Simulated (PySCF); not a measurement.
Compound: CH₉NSSi₂.
SMILES with atom numbers: `[CH3:1][S:2][SiH2:3][SiH2:4][NH2:5]` (hydrogens: H6, H7, H8 on C1; H9, H10 on Si3; H11, H12 on Si4; H13, H14 on N5)

Level of theory: PBE0-D3(BJ)/def2-SVP geometry optimisation, gas phase in PySCF 2.14.0.

Problem. What internal coordinates does the optimisation give?

Solution. 
```
               bond  length (pm)   order
              C1–S2        182.2  single
             S2–Si3        214.5  single
            Si3–Si4        234.5  single
             Si4–N5        173.6  single
C1–H6, C1–H7, C1–H8        109.9  single
    Si3–H9, Si3–H10        150.0  single
            Si4–H11        150.4  single
            Si4–H12        149.5  single
     N5–H13, N5–H14        101.4  single
```

Bonds in one row agree within 1 pm and their mean is given. Orders are formal, as drawn. A selection of angles:
```
      angle  degrees
   S2–C1–H6    111.3
   S2–C1–H8    106.8
   H6–C1–H7    109.7
  C1–S2–Si3    100.7
 S2–Si3–Si4    107.0
  S2–Si3–H9    110.7
 Si4–Si3–H9    110.5
 H9–Si3–H10    106.5
 Si3–Si4–N5    107.0
Si3–Si4–H11    108.2
Si3–Si4–H12    110.2
 N5–Si4–H11    116.7
 N5–Si4–H12    107.7
H11–Si4–H12    107.0
 Si4–N5–H13    119.2
 H13–N5–H14    110.4
```

Torsions: C1–S2–Si3–Si4 -178° (antiperiplanar); S2–Si3–Si4–N5 -170° (antiperiplanar). The mirror-image conformer, all signs reversed, is as good.

Si4 (SiH2 silicon) is distorted tetrahedral (angles from 107.0° to 116.7°). Si3 (SiH2 silicon) is tetrahedral (angles from 106.5° to 111.3°). S2 (sulfur bonded to C and Si) is bent (angle 100.7°). N5 (silicon-bound nitrogen) has angles 119.4°, 119.2° and 110.4°, sum 348.9°, 0.23 Å off the plane of its three neighbours.

Point group: C1 (no symmetry element, even within 0.4 Å). No PBE0-D3(BJ)/def2-SVP frequencies stand behind this structure, so it isn't proved a minimum. One conformer, not necessarily the lowest (C1–S2–Si3–Si4 -178°, S2–Si3–Si4–N5 -170°, Si3–Si4–N5–H 55° and -165°).

Hardware: one thread, Arm Neoverse V1 (aarch64), shared host. Cost: 53 s, 0.53 GiB resident at most. This is the geometry optimisation.
